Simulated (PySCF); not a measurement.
**Dipole moment and polarisability of `N#C[Si@H](N)[SiH3]`**

Species: CH6N2Si2.
Structure used (PBE0-D3(BJ)/def2-SVP), in Å, numbered top down from 1:
```xyz
11
CH6N2Si2 angstrom
N     -0.7294    3.0018   -0.6489
C     -0.5863    1.8509   -0.5966
Si    -0.3736   -0.0106   -0.4578
N     -1.5328   -0.7566    0.5731
Si     1.7964   -0.3745    0.3764
H     -0.5758   -0.5026   -1.8487
H     -1.4289   -0.6902    1.5795
H     -2.5126   -0.7635    0.3092
H      1.7108   -1.2941    1.5529
H      2.6447   -1.0090   -0.6771
H      2.4142    0.9168    0.8004
```

Level: wB97X-D/def2-SVPD (PySCF), static field, nuclei fixed, core orbitals frozen in the response. The polarisability tensor in these axes (au):

```
x   83.29 -5.06  3.65
y   -5.06 87.13 -4.73
z    3.65 -4.73 69.48
```

**Question.** What are the eigenvalues, a third of the trace, and Δα (Δα² = ½Σ(αi − αj)² over the three pairs)?

**Answer.** Principal values 67.91, 79.81 and 92.19 au; mean 79.97 au = 11.85 Å³ = 13.18 × 10⁻⁴⁰ C²·m²/J; Δα = 21.03 au (26 % of the mean).

**Question.** What is the dipole moment, and where does it point?

**Answer.** (-0.26, -3.51, 1.16) D, 3.71 D in size, pointing from the negative to the positive side. Measured along this direction, the outermost atoms are N1 at the negative end and H9 at the positive end.

**Question.** Molar refractivity from α?

**Answer.** Lorentz–Lorenz: R = (4π/3)N_A α = 2.5225 cm³/(mol·Å³) × 11.85 Å³ = 29.9 cm³/mol, in the limit of long wavelengths.

**Question.** Along which axes do the principal values lie, and how far do the nuclei extend along each?

**Answer.** Largest value along (-0.55, 0.79, -0.25), where the nuclei span 5.32 Å; middle along (0.82, 0.58, 0.02), 5.00 Å; least along (-0.17, 0.19, 0.97), 3.42 Å. The response follows the extents in order.

**Question.** What would n − 1 = 2πNα be for an ideal gas of these molecules at 400 K and 1 atm, electronic part alone?

**Answer.** N = p/kT = 1.8347 × 10¹⁹ cm⁻³, so n − 1 = 2π × N × 11.85 × 10⁻²⁴ cm³ = 1366 × 10⁻⁶ at long wavelengths.

**Question.** Traceless (Buckingham) quadrupole moment about the centre of nuclear charge: eigenvalues?

**Answer.** -17.99, 6.15, 11.84 D·Å. The values depend on the origin, since the dipole doesn't vanish. The electronic extent ⟨r²⟩ about the same centre is 836 bohr², a root-mean-square distance of 2.08 Å for the 54 electrons.

One conformer (not necessarily the lowest) at the PBE0-D3(BJ)/def2-SVP geometry, without solvent, vibrations or thermal averaging.

The run behind these numbers computed excited states and ΔSCF ions as well. The run took 65 s on x86-64 server, one thread, no GPU, shared host.
